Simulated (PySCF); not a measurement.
PySCF input file for Ga(H)(OH)2(OH2) (GaH₅O₃), SMILES O.[OH][GaH][OH] (of its parts, which are bonded in the computed structure), neutral, multiplicity 1, HF/pcSseg-1. Coordinates come from a PBE0-D3(BJ)/def2-SVP optimisation. The structure was generated by enumeration; whether it is a known compound was not checked. The values are those of a single conformer.

```python
import numpy as np
from pyscf import gto, scf, dft
from pyscf.prop.nmr import rhf as nmr

mol = gto.M(
    atom='''
    Ga    0.31182197    0.36595875   -0.00000001
    H     1.74380292    0.98194350   -0.00000000
    O    -0.72613369    0.23129640    1.48343598
    H    -0.44510915    0.73367224    2.25212974
    O    -0.72613370    0.23129638   -1.48343598
    H    -0.44510916    0.73367220   -2.25212974
    O     0.22829552   -1.74703494    0.00000001
    H    -0.36414528   -1.75923593   -0.77480006
    H    -0.36414528   -1.75923591    0.77480009
    ''',
    basis='pcSseg-1',
    charge=0,
    spin=0,
    max_memory=1600,
    verbose=3,
)
mf = scf.RHF(mol)
mf.conv_tol = 1e-10
mf.max_cycle = 100
mf.kernel()
n = nmr.NMR(mf)
n.verbose = 2
n.max_cycle_cphf = 60
sigma = n.kernel()
print('atom   isotropic/ppm   span/ppm')
for i, s in enumerate(sigma):
    w = np.linalg.eigvalsh((s + s.T) / 2)
    print(f'{mol.atom_symbol(i):2s}{i + 1:3d} {w.mean():14.3f} {w[2] - w[0]:11.3f}')
```

It prints:

```
converged SCF energy = -2150.56069900201
atom   isotropic/ppm   span/ppm
Ga  1       1704.485     379.595
H   2         27.604      17.818
O   3        321.139      58.413
H   4         30.743      24.711
O   5        321.139      58.413
H   6         30.743      24.711
O   7        281.666      81.156
H   8         27.030      20.822
H   9         27.030      20.822
```

The run converged.

Cost: roughly 24 core-seconds.
